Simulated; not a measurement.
Reactions of `CC([SiH3])=CN`.

Isolated molecules relaxed with PBE0-D4/def2-TZVP; ΔE leaves out vibrations. CBS: MP2 limit from def2 TZ/QZ plus the TZ coupled-cluster correction, frozen cores. This one scheme is used for every species. Double bonds are as drawn, so ΔE can hold a change between cis and trans. Functionals use def2-TZVPP. B3LYP here is the variant with VWN-RPA as its local correlation; programs differ in this. Elements past krypton have def2 core potentials. For Br, Ge, I, Mg, Zr outer-core shells are correlated without core-valence functions, which leaves a few kJ/mol of doubt a bond. Scalar relativity is left out up to krypton. One conformer a species, not always the lowest.

| reaction | CCSD(T)/CBS(def2) (kJ/mol) |
| --- | --- |
| `C/C([SiH3])=C\N` + `CO[Si]Br` → `[SiH3]O[Si]Br` + `CC(C)=CN` | ? |
| `C/C([SiH3])=C\N` → `C/C(N)=C\[SiH3]` | ? |
| `C/C([SiH3])=C\N` → `CC([SiH3])C=N` | 15 |
| `C/C([SiH3])=C\N` + `[CH3][Zr]([OH])([I])[I]` → `C[O][Zr]([CH3])([I])[I]` + `N/C=C/[SiH3]` | 42 |
| `C/C([SiH3])=C\N` + `C[O][Mg][SH]` → `[SiH3][O][Mg][SH]` + `CC(C)=CN` | -180 |
| `C/C([SiH3])=C\N` + `C[SiH2][NH][GeH3]` → `[SiH3][SiH2][NH][GeH3]` + `CC(C)=CN` | 51 |
| `C/C([SiH3])=C\N` → `C[Si]N(C)C` | ? |
| `C/C([SiH3])=C\N` → `C=NC[SiH2]C` | 8 |
| `C/C([SiH3])=C\N` → `C/C=C/N` + `[SiH2]` | 248 |
| `C/C([SiH3])=C\N` + H₂ → `C=C(C)[SiH3]` + NH₃ | -58 |

(1) Fill in the missing values. (Estimate.)

Largest T1 diagnostic: 0.014, for `C[O][Zr]([CH3])([I])[I]`.

Results:

(1) The program gave: `C/C([SiH3])=C\N` + `CO[Si]Br` → `[SiH3]O[Si]Br` + `CC(C)=CN`: -147.0 kJ/mol; `C/C([SiH3])=C\N` → `C/C(N)=C\[SiH3]`: -8.1 kJ/mol; `C/C([SiH3])=C\N` → `C[Si]N(C)C`: -6.2 kJ/mol.

Wall times of runs on species here (2 to 14 atoms): PBE0-D4/def2-TZVPP single point (20 runs), 0.05 to 13 s each on 2 to 4 threads, plus one NVIDIA H100 GPU for 2 of the runs; PBE0-D4/def2-TZVP vibrational analysis (16 runs), 0.15 s to 4.8 min each on 2 to 4 threads, plus one NVIDIA H100 GPU for one of the runs. They ran on various AMD EPYC, Arm Neoverse and Intel Xeon processors (where recorded). Some hosts and some GPUs were shared, and the program was a development build.
